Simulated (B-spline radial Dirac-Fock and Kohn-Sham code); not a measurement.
## Elastic scattering of 422 eV electrons by the free francium atom

These are calculated numbers from a radial finite-basis atomic code; the model is relativistic (Dirac) partial waves in the static field of the Dirac-Fock atom with Furness-McCarthy exchange, without polarisation or absorption potentials.

Input file task.json (cfg lists n, l and occupation; rrms is the nuclear radius in fm):

```json
{"items": [{
  "Z": 87,
  "q": 0,
  "cfg": [[1, 0, 2], [2, 0, 2], [2, 1, 6], [3, 0, 2], [3, 1, 6], [3, 2, 10], [4, 0, 2], [4, 1, 6], [4, 2, 10], [4, 3, 14], [5, 0, 2], [5, 1, 6], [5, 2, 10], [6, 0, 2], [6, 1, 6], [7, 0, 1]],
  "A": 223,
  "rrms": 5.6951,
  "do": "elastic",
  "energies": [[422.0, 0]],
  "theta": [5, 10, 15, 20, 25, 30, 35, 40, 45, 50, 55, 60, 65, 70, 75, 80, 85, 90, 95, 100, 105, 110, 115, 120, 125, 130, 135, 140, 145, 150, 155, 160, 165, 170, 175]
}]}
```

Launch: `python xray2_run.py task.json out`

| θ (°) | dσ/dΩ (Å²/sr) | Sherman function |
| --- | --- | --- |
| 5 | 38.1 | 0.001 |
| 10 | 11.4 | 0.005 |
| 15 | 4.59 | 0.011 |
| 20 | 2.26 | 0.013 |
| 25 | 1.12 | 0.002 |
| 30 | 0.468 | -0.034 |
| 35 | 0.184 | -0.117 |
| 40 | 0.172 | -0.083 |
| 45 | 0.277 | 0.003 |
| 50 | 0.360 | 0.047 |
| 55 | 0.352 | 0.079 |
| 60 | 0.259 | 0.118 |
| 65 | 0.134 | 0.188 |
| 70 | 0.0354 | 0.383 |
| 75 | 0.00212 | -0.117 |
| 80 | 0.0339 | -0.372 |
| 85 | 0.100 | -0.208 |
| 90 | 0.160 | -0.151 |
| 95 | 0.181 | -0.125 |
| 100 | 0.156 | -0.116 |
| 105 | 0.101 | -0.123 |
| 110 | 0.0428 | -0.165 |
| 115 | 0.00723 | -0.431 |
| 120 | 0.00432 | -0.197 |
| 125 | 0.0261 | -0.002 |
| 130 | 0.0529 | -0.004 |
| 135 | 0.0653 | -0.012 |
| 140 | 0.0549 | -0.025 |
| 145 | 0.0298 | -0.063 |
| 150 | 0.0101 | -0.212 |
| 155 | 0.0176 | -0.126 |
| 160 | 0.0644 | -0.033 |
| 165 | 0.145 | -0.013 |
| 170 | 0.236 | -0.006 |
| 175 | 0.309 | -0.002 |

The total elastic cross section is 6.13 Å², the first transport cross section 1.17 Å² and the second, weighted with (3/2) sin²θ, 1.71 Å². The mean deflection is ⟨1 − cos θ⟩ = 0.191, and 7.8 % of the collisions scatter beyond 90°.

On this grid of angles the cross section has minima near 40°, 75°, 120°, 150°, from interference among the few low partial waves with large phase shifts.
